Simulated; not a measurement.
Reactions of C3H8AlCl, SMILES `[CH3][Al]([CH3])[CH2]Cl`.

Computed with an electronic-structure code on PBE0-D4/def2-TZVP structures; ΔE is electronic, products minus reactants. CBS: MP2 limit from def2 TZ/QZ plus the TZ coupled-cluster correction, frozen cores. This one scheme is used for every species. Functionals use def2-TZVPP. B3LYP here is the variant with VWN-RPA as its local correlation; programs differ in this. For Se outer-core shells are correlated without core-valence functions, which leaves a few kJ/mol of doubt a bond. Scalar relativity is left out up to krypton. One conformer a species, not always the lowest. Close contacts that the SMILES don't draw, and that count in the energies: Cl···Al 2.50 Å in `[CH3][Al]([CH3])[CH2]Cl`; Cl···Al 2.50 Å in `[CH3][Al]([AlH2])[CH2]Cl`.

```csv
reaction,B3LYP-D4 (kcal/mol),MP2/CBS(def2) (kcal/mol),CCSD(T)/CBS(def2) (kcal/mol)
`[CH3][Al]([CH3])[CH2]Cl` + `OB(O)S` → `[CH3][Al]([CH3])[S]B(O)O` + `CCl`,-26.5,-28.1,-26.9
`[CH3][Al]([CH3])[CH2]Cl` + `CC(C)S` → `CC(C)[S][Al]([CH3])[CH3]` + `CCl`,-26.2,-27.3,-26.1
`[CH3][Al]([CH3])[CH2]Cl` + `N[SiH3]` → `N[SiH2]CCl` + `[CH3][AlH][CH3]`,2.8,3.0,3.1
`[CH3][Al]([CH3])[CH2]Cl` + `[AlH3]` → `[CH3][Al]([AlH2])[CH2]Cl` + CH₄,-2.0,-0.6,-2.5
`[CH3][Al]([CH3])[CH2]Cl` + H₂Se → `[CH3][Al]([CH3])[SeH]` + `CCl`,-29.1,-31.0,-29.8
```

Largest T1 diagnostic: 0.012, for `OB(O)S`.

Wall times of runs on species here (3 to 20 atoms): PBE0-D4/def2-TZVPP single point (14 runs), 0.25 to 7 s each on 2 to 4 threads, plus one NVIDIA H100 GPU for 2 of the runs; PBE0-D4/def2-TZVP vibrational analysis (10 runs), 1.7 s to 2.9 min each on 2 to 4 threads. They ran on various AMD EPYC, Arm Neoverse and Intel Xeon processors (where recorded). Some hosts and some GPUs were shared with other jobs. The program was a development build.
